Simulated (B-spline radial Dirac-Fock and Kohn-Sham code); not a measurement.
**Scattering functions of Th**

System: the Th atom, configuration [Rn] 6d2 7s1 7p1 (not the ground configuration).

Model: Dirac-Fock densities. Program: a radial atomic solver. f₀ is the Fourier transform of the spherical electron density, S the Waller-Hartree incoherent function, and s = sin θ/λ.

```csv
s (Å⁻¹),f₀,S
0,90.000,0.000
0.05,87.890,2.511
0.1,83.726,6.043
0.15,79.315,9.250
0.2,74.969,12.308
0.25,70.815,15.237
0.3,66.945,18.020
0.35,63.392,20.592
0.4,60.133,22.903
0.45,57.123,24.988
0.5,54.318,26.929
0.6,49.214,30.610
0.7,44.716,34.101
0.8,40.793,37.355
0.9,37.387,40.337
1,34.410,43.025
1.1,31.768,45.413
1.2,29.387,47.534
1.4,25.244,51.197
1.6,21.846,54.401
1.8,19.169,57.322
2,17.146,60.019
2.5,14.016,65.861
3,11.982,70.325
3.5,10.127,73.572
4,8.444,76.000
5,6.114,79.491
6,4.980,81.919
```

f₀ starts at the number of electrons, 90, and has fallen to half at s ≈ 0.69 Å⁻¹. The sum of ⟨r²⟩ over the electrons is 132.9 bohr². It fixes the forward electron scattering factor, f_e(0) = (a₀/3)Σ⟨r²⟩ = 23.451 Å.

Values without a named source are computed, but for edge energies of neutral atoms, which are taken from tables.
